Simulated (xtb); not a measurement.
The aim was a calculation of HCl3OTi, charge +1, doublet, at a GFN2-xTB geometry (such geometries of metal compounds can be far from the true shape) (the multiplicity is a formal guess), atoms displaced at random by about 0.06 Å a coordinate with GFN2-xTB (xtb 6.7.1).

The xtb input:
```
$ xtb mol.xyz --gfn 2 --chrg 1 --uhf 1 --opt --iterations 3 --json

# file mol.xyz
6

Ti    -0.38073744     0.09540119    -0.00042729
Cl     1.22731123     1.32597725    -0.61591868
Cl     0.39739670    -0.62766192     1.88603489
Cl    -0.21237356    -1.48534625    -1.27026239
O     -1.78656263     0.87680643     0.13968556
H     -2.82754646     1.35440173     0.16735577
```

It wrote (shortened):

```
          :  Broyden damping             0.4000000          :
          :  net charge                          1          :
          :  unpaired electrons                  1          :
          ...................................................

 iter      E             dE          RMSdq      gap      omega  full diag
   1    -19.4649549 -0.194650E+02  0.622E+00    2.40       0.0  T
   2    -19.5399412 -0.749863E-01  0.533E+00    4.18       1.0  T
   3    -19.5520710 -0.121298E-01  0.403E+00    3.65       1.0  T

   *** convergence criteria cannot be satisfied within 3 iterations ***

         #    Occupation            Energy/Eh            Energy/eV
      -------------------------------------------------------------
         1        2.0000           -1.2996989             -35.3666
       ...           ...                  ...                  ...
        10        2.0000           -0.6740079             -18.3407
        11        2.0000           -0.6624205             -18.0254
        12        2.0000           -0.6545416             -17.8110
        13        2.0000           -0.6500874             -17.6898
        14        1.9992           -0.6468548             -17.6018
ERROR STOP

Error termination. Backtrace:
        15        1.6847           -0.6408638             -17.4388
        16        1.3162           -0.6393943             -17.3988 (HOMO)
        17                         -0.5053802             -13.7521 (LUMO)
        18                         -0.4994972             -13.5920
        19                         -0.4566527             -12.4262
        20                         -0.4496455             -12.2355
        21                         -0.4447147             -12.1013
       ...                                ...                  ...
        41                          0.6816062              18.5474
      -------------------------------------------------------------
                  HL-Gap            0.1340141 Eh            3.6467 eV
             Fermi-level           -0.6062572 Eh          -16.4971 eV

########################################################################
[ERROR] Program stopped due to fatal error
-3- Single point calculation terminated
-2- xtb_calculator_singlepoint: Electronic structure method terminated
-1- scf: Self consistent charge iterator did not converge
########################################################################

abnormal termination of xtb
```

Q: What went wrong, and how is it mended?

A: --iterations 3 is too few SCF cycles. The run doesn't converge: `-1- scf: Self consistent charge iterator did not converge`. Mend: leave the default.
```diff
-$ xtb mol.xyz --gfn 2 --chrg 1 --uhf 1 --opt --iterations 3 --json
+$ xtb mol.xyz --gfn 2 --chrg 1 --uhf 1 --opt --json
```
The mended run converges to -19.53124 Eh.
